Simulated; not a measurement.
A set of 12 reactions (substitution), with CCSD(T)/CBS values in kJ/mol:

```
                                                                                                             reaction     ΔE
                                                             `C/C=C\CCC` + `[SiH3][SeH]` → `CC[Se][SiH3]` + `C/C=C\C`    3.7
                                                    `C[Si](C)(O)O` + `[OH][AlH][Cl]` → `C[O][AlH][Cl]` + `C[SiH](O)O`  105.9
                                                                                    `CCCNC` + `C=N` → `C=NCNC` + `CC`   -1.8
                                                                    `B/C=C(/B)CF` + `N=CCl` → `FC/N=C/Cl` + `B/C=C/B`   28.9
                                                          `C[SiH2][SiH2]Cl` + `OB(O)O` → `COB(O)O` + `[SiH3][SiH2]Cl`   96.7
                                                                              `CCB(O)CC` + `C=N` → `C=NC` + `CCB(C)O`   -1.2
                                                                                `CC(Cl)CCl` + `BS` → `BSC` + `ClCCCl`   19.1
                                                         `C/N=C(\N)O` + `[SH][GaH][Cl]` → `C[S][GaH][Cl]` + `N=C(N)O`   -6.2
                                                               `N[CH]([AlH2])[SiH3]` + H₂S → `NC([SiH3])S` + `[AlH3]`   39.6
`[CH3][Ge]([CH3])([CH3])[Cl]` + `[CH3][Zr]([NH2])([OH])[OH]` → `C[O][Zr]([CH3])([NH2])[OH]` + `[CH3][GeH]([CH3])[Cl]`   89.8
                                                                        `CCCCOC(C)(C)C` + H₂S → `CCCS` + `COC(C)(C)C`   23.0
                                                                               `C#CBN=C` + H₂Te → `C#C[TeH]` + `BN=C`   65.6
```

Program: an electronic-structure code. Geometries: PBE0-D4/def2-TZVP. ΔE: electronic, gas phase. CCSD(T)/CBS is the MP2 limit (def2-TZVPP, def2-QZVPP) plus CCSD(T) − MP2 in def2-TZVPP, frozen cores. This one scheme is used for every species. Double bonds are as drawn, so ΔE can hold a change between cis and trans. DFT in def2-TZVPP. B3LYP here is the variant with VWN-RPA as its local correlation; programs differ in this. def2 core potentials past Kr. For Ga, Ge, Se, Te, Zr outer-core shells are correlated without core-valence functions, which leaves a few kJ/mol of doubt a bond. Scalar relativity is left out up to krypton. One conformer a species, not always the lowest. Close contacts that the SMILES don't draw, and that count in the energies: F···B 1.81 Å in `B/C=C(/B)CF`.

Question: Give the mean, mean absolute and largest difference (level minus CCSD(T)/CBS, kJ/mol) for: PBE-D4, PBE0-D4, B3LYP-D4, ωB97X-V, ωB97M-V, PBE, PBE0, CCSD/def2-TZVPP, CCSD(T)/def2-TZVPP, HF/def2-QZVPP, MP2/def2-QZVPP, HF/CBS(def2), MP2/CBS(def2), CCSD/CBS(def2). (Estimate.)

Answer: Computed: 
```
             level  mean  mean absolute  largest
            PBE-D4  -2.9            4.7      8.8
           PBE0-D4  -1.1            3.1     -5.9
          B3LYP-D4  -3.9            4.7    -10.5
           ωB97X-V  -1.7            3.3     -7.9
           ωB97M-V   0.6            2.1      6.0
               PBE  -4.5            6.2    -11.4
              PBE0  -2.6            4.4     -8.4
   CCSD/def2-TZVPP   0.0            3.0      5.2
CCSD(T)/def2-TZVPP   0.1            1.9      4.0
     HF/def2-QZVPP  -7.5           10.6    -31.4
    MP2/def2-QZVPP   0.9            2.5      6.5
      HF/CBS(def2)  -7.5           10.7    -31.4
     MP2/CBS(def2)   0.9            3.2      8.3
    CCSD/CBS(def2)  -0.1            1.2     -4.5
```

The largest T1 diagnostic in the set is 0.016, for `BN=C` (customary mark 0.02).

CCSD(T)/CBS is a level of theory with its own doubt, and the functionals carry their triple-zeta basis error, so these figures describe this set and don't rank the functionals.

Wall times of runs on species here (3 to 27 atoms): PBE-D4/def2-TZVPP single point (46 runs), 0.2 to 6.5 s each on 2 to 8 threads, plus one NVIDIA H100 GPU for 6 of the runs; B3LYP-D4/def2-TZVPP single point (46 runs), 0.25 to 14 s each on 2 to 8 threads, plus one NVIDIA H100 GPU for 6 of the runs; B97M-V/def2-TZVPP single point (39 runs), 0.55 to 17 s each on 2 to 8 threads, plus one NVIDIA H100 GPU for 6 of the runs; CCSD(T)/def2-QZVPP single point (11 runs), 3 s to 4.8 min each on 2 threads, plus one NVIDIA H100 GPU for 4 of the runs; PBE0-D4/def2-TZVP relaxation (46 runs), 0.6 to 75 s each on 2 to 8 threads, plus one NVIDIA H100 GPU for 6 of the runs; PBE0-D4/def2-TZVP vibrational analysis (35 runs), 1.5 s to 7.8 min each on 2 to 4 threads, plus one NVIDIA H100 GPU for 3 of the runs. They ran on various AMD EPYC, Arm Neoverse and Intel Xeon processors (where recorded). Some hosts and some GPUs were shared, and the program was a development build.
